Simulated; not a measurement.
Vertical ionisation energy (eV) of eight compounds of closed-shell metals: PBE beside CAM-B3LYP, computed with an electronic-structure code for isolated molecules in the bases named; differences from unrounded values. The eight are the first of their class met in an unordered collection, after screening for sound electronic states; none was chosen by its value. Functionals give these values as differences of separate SCF runs (ΔSCF), EOM-CCSD as a root; each molecule has one DFT geometry for both levels.

```
molecule                                                                                                                                       basis  CAM-B3LYP    PBE  difference
-----------------------------------------------------------------------------------------------------------------------------------------  ---------  ---------  -----  ----------
Al(Me)(SH)2 (CH₅AlS₂), SMILES [Al]([CH3])([SH])[SH]                                                                                        def2-SVPD       9.75   9.20       -0.55
AlClH₂OSe, SMILES [SeH][Al]([Cl])[OH]                                                                                                      def2-SVPD       9.89   9.64       -0.24
Ga(F)2(OH)(SH2) (F2GaH3OS), SMILES S.[OH][Ga]([F])[F] (of its parts, which are bonded in the computed structure), neutral, multiplicity 1  def2-SVPD      11.52  10.72       -0.79
AlH7OSi2, SMILES [Al]([SiH3])([OH])[SiH3]                                                                                                  def2-SVPD       8.83   8.46       -0.37
Ga(H)2(Me)(OH2) (CH₇GaO), SMILES O.[CH3][GaH2] (of its parts, which are bonded in the computed structure), neutral, multiplicity 1         def2-SVPD       9.67   9.31       -0.36
Ga(Me)(NH2)2 (CH₇GaN₂), SMILES [Ga]([NH2])([NH2])[CH3]                                                                                     def2-SVPD       8.96   8.40       -0.56
CH2F3Ga, SMILES [GaH2][C](F)(F)F                                                                                                           def2-SVPD      11.31  10.64       -0.67
Ga(Me)(PH2)2 (CH₇GaP₂), SMILES [CH3][Ga]([PH2])[PH2]                                                                                       def2-SVPD       8.72   8.38       -0.34
```

PBE lies below CAM-B3LYP in 8 and above it in 0 of the eight; the mean signed difference is -0.49 and the largest -0.79 eV.
